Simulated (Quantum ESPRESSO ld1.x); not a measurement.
The run below uses ld1.x (Quantum ESPRESSO 7.5).

```
 &input
    atom='At',
    iswitch=1,
    rel=2,
    dft='PBE',
    config='[Xe] 4f14 5d9',
    rel_dist='average',
    verbosity='high',
    lsmall=.true.,
    prefix='ld1',
    max_out_wfc=37,
    file_charge='ld1.rho',
 /
```

Command: `OMP_NUM_THREADS=1 ld1.x < ld1.in > ld1.out`

Output (excerpt):

```
     Program LD1 v.7.5 starts

     --------------------------- All-electron run ----------------------------

     dirac relativistic calculation

     atomic number is 85.00
     dft =PBE   lsd =0 sic =0 latt =0  beta=0.20 tr2=1.0E-14
     Exchange-correlation= PBE
                           (   1   4   3   4   0   0   0)
     mesh =2131 r(mesh) =  99.22091 a.u. xmin = -8.00 dx = 0.00800
     1 Ry =  13.60569312 eV, c = 137.03599908

     n l j   nl                  e(Ry)          e(Ha)          e(eV)
     Spin orbit split results
     1 0 0.5 1S 1( 2.00)   -7046.304130255   -3523.152065128 -95869.8516475
     2 0 0.5 2S 1( 2.00)   -1282.799745147    -641.399872573 -17453.3796707
     2 1 0.5 2P 1( 2.00)   -1233.681453246    -616.840726623 -16785.0912644
     2 1 1.5 2P 1( 4.00)   -1042.519354756    -521.259677378 -14184.1984156
     3 0 0.5 3S 1( 2.00)    -319.022537928    -159.511268964  -4340.5227504
     3 1 0.5 3P 1( 2.00)    -296.834898500    -148.417449250  -4038.6445372
     3 1 1.5 3P 1( 4.00)    -253.735505152    -126.867752576  -3452.2474175
     4 0 0.5 4S 1( 2.00)     -81.258334684     -40.629167342  -1105.5759654
     4 1 0.5 4P 1( 2.00)     -71.530904288     -35.765452144   -973.2275326
     4 1 1.5 4P 1( 4.00)     -60.760907802     -30.380453901   -826.6942654
     3 2 1.5 3D 1( 4.00)    -217.735661175    -108.867830588  -2962.4445879
     3 2 2.5 3D 1( 6.00)    -208.675780140    -104.337890070  -2839.1786268
     5 0 0.5 5S 1( 2.00)     -21.521910377     -10.760955189   -292.8205080
     5 1 0.5 5P 1( 2.00)     -18.021605811      -9.010802905   -245.1964382
     5 1 1.5 5P 1( 4.00)     -15.771228551      -7.885614276   -214.5784958
     4 2 1.5 4D 1( 4.00)     -45.028638092     -22.514319046   -612.6458316
     4 2 2.5 4D 1( 6.00)     -43.019718714     -21.509859357   -585.3130911
     4 3 2.5 4F 1( 6.00)     -22.518084193     -11.259042096   -306.3741432
     4 3 3.5 4F 1( 8.00)     -22.039119553     -11.019559776   -299.8574973
     5 2 1.5 5D 1( 3.60)     -10.688118287      -5.344059144   -145.4192575
     5 2 2.5 5D 1( 5.40)     -10.366398908      -5.183199454   -141.0420423
     Averaged results
     1 0     1S 1( 2.00)   -7046.304130255   -3523.152065128 -95869.8516475
     2 0     2S 1( 2.00)   -1282.799745147    -641.399872573 -17453.3796707
     2 1     2P 1( 6.00)   -1106.240054252    -553.120027126 -15051.1626985
     3 0     3S 1( 2.00)    -319.022537928    -159.511268964  -4340.5227504
     3 1     3P 1( 6.00)    -268.101969601    -134.050984801  -3647.7131241
     4 0     4S 1( 2.00)     -81.258334684     -40.629167342  -1105.5759654
     4 1     4P 1( 6.00)     -64.350906631     -32.175453315   -875.5386878
     3 2     3D 1(10.00)    -212.299732554    -106.149866277  -2888.4850112
     5 0     5S 1( 2.00)     -21.521910377     -10.760955189   -292.8205080
     5 1     5P 1( 6.00)     -16.521354304      -8.260677152   -224.7844766
     4 2     4D 1(10.00)     -43.823286465     -21.911643233   -596.2461873
     4 3     4F 1(14.00)     -22.244390113     -11.122195056   -302.6503456
     5 2     5D 1( 9.00)     -10.495086660      -5.247543330   -142.7929284

     final scf error:  9.5E-15 reached in  28 iterations

     Etot =  -45823.081834 Ry,  -22911.540917 Ha, -623454.789390 eV

     Ekin =   54128.508998 Ry,   27064.254499 Ha,  736455.882637 eV
     Encl = -116004.816742 Ry,  -58002.408371 Ha,-1578325.937387 eV
     Eh   =   16877.441900 Ry,    8438.720950 Ha,  229629.295196 eV
     Exc  =    -824.215991 Ry,    -412.107995 Ha,  -11214.029836 eV
```

Run on one thread of a shared host, so times are rough (Intel(R) Xeon(R) Processor @ 2.60GHz): 0.72 s of CPU time, 1.6 s wall, 28 iterations on 2131 mesh points.
